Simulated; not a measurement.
Bond length: PBE against PBE0 for 8 species with C–Ge bonds (Å; each level at its own relaxed geometries; where no basis is named, def2-TZVP; DFT functionals carry a dispersion term only where D3 is named). The two cations are germyl-substituted carbocations: [C3H9Ge]+ is C[C+](C)[GeH3] and [C4H11Ge]+ is C[C+](C)[CH2][GeH3] (SMILES).

```tsv
species	quantity	PBE
C3H10Ge (SMILES C[CH](C)[GeH3]), singlet	mean C–Ge bond	1.989
C2H8Ge2 (SMILES C=[CH][GeH2][GeH3]), singlet	mean C–Ge bond	1.954
Ge(Me)3Cl (SMILES [CH3][Ge]([CH3])([CH3])[Cl]), singlet	mean C–Ge bond	1.964
[C3H9Ge]+, singlet	mean C–Ge bond	2.016
[C4H11Ge]+, singlet	mean C–Ge bond	2.140
C2H4Ge (SMILES C#[C][GeH3]), singlet	mean C–Ge bond	1.907
Ge(CH3)(OH)3, singlet	mean C–Ge bond	1.939
Ge(Me)4 (SMILES [CH3][Ge]([CH3])([CH3])[CH3]), singlet	mean C–Ge bond	1.976
```

Task: In which direction, and by how much, should these PBE values differ from PBE0?

Result: Over these rows PBE lies above PBE0 in 8 and below it in 0. Mean signed difference +0.014 Å (median +0.016), mean absolute 0.014 Å. Range: +0.005 ([C3H9Ge]+, singlet) to +0.018 (C3H10Ge (SMILES C[CH](C)[GeH3]), singlet); nearest: [C3H9Ge]+, singlet.

```csv
species,quantity,PBE,PBE0,PBE − PBE0
"C3H10Ge (SMILES C[CH](C)[GeH3]), singlet",mean C–Ge bond,1.989,1.971,+0.018
"C2H8Ge2 (SMILES C=[CH][GeH2][GeH3]), singlet",mean C–Ge bond,1.954,1.941,+0.013
"Ge(Me)3Cl (SMILES [CH3][Ge]([CH3])([CH3])[Cl]), singlet",mean C–Ge bond,1.964,1.947,+0.017
"[C3H9Ge]+, singlet",mean C–Ge bond,2.016,2.011,+0.005
"[C4H11Ge]+, singlet",mean C–Ge bond,2.140,2.122,+0.018
"C2H4Ge (SMILES C#[C][GeH3]), singlet",mean C–Ge bond,1.907,1.900,+0.007
"Ge(CH3)(OH)3, singlet",mean C–Ge bond,1.939,1.922,+0.017
"Ge(Me)4 (SMILES [CH3][Ge]([CH3])([CH3])[CH3]), singlet",mean C–Ge bond,1.976,1.961,+0.016
```

PBE0 is itself an approximate functional, so these are differences between two approximations. How the rows were picked: each rests on the lowest structure that PBE0 found for a species, here main-group singlets alone whose bonds of this kind lie within 0.06 Å of each other, and only if it has the bonds drawn (isomer and cluster sets apart). 11 such values of this class stand on points that pass the checks (modes over 15 cm⁻¹, clear bonding, no singlet with degenerate open orbitals and, where defined, T1 under 0.022 for singlets or 0.03 for open shells and <S²> within 0.1 of the pure value); species with a large T1 in CCSD(T) are not taken. For 11 of them PBE reaches like points (same bonds, angles within 12°, torsions within 30°, angle sums at three-coordinate atoms within 8°) that pass too. These 8, one a species, are a random draw from those not tabulated elsewhere. Differences are taken before rounding.

C3H10Ge (SMILES C[CH](C)[GeH3]), singlet: The multiplicity was held at 1, the ground state of this saturated closed-shell molecule; other spin states were not compared.
